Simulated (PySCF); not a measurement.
Excitations are Tamm–Dancoff values on a coarser integration grid. The basis has no diffuse functions, so Rydberg states are missing or too high.

Cartesian coordinates (Å):
```xyz
10

O     -2.0211    -0.3542     0.0732
C     -0.7234     0.0376     0.0563
C      0.3841    -0.8210    -0.1766
C      1.5695    -0.1492    -0.1346
S      1.3435     1.5058     0.1839
C     -0.3523     1.3345     0.2684
H     -2.0665    -1.2980    -0.0965
H      0.2991    -1.8843    -0.3655
H      2.5620    -0.5482    -0.2754
H     -0.9949     2.1770     0.4666
```
Charge 0, multiplicity 1.

### Question
Give the HOMO–LUMO gap, HOMO, dipole moment, S1–T1 gap (TDA) and S1 oscillator strength at the level ωB97X-D3(BJ)/def2-TZVP // PBE0-D3(BJ)/def2-TZVP run with PySCF.

### Answer

HOMO–LUMO gap: 10.27 eV
HOMO: -8.54 eV
dipole moment: 1.90 D
S1–T1 gap (TDA): 1.89 eV
S1 oscillator strength: 0.134
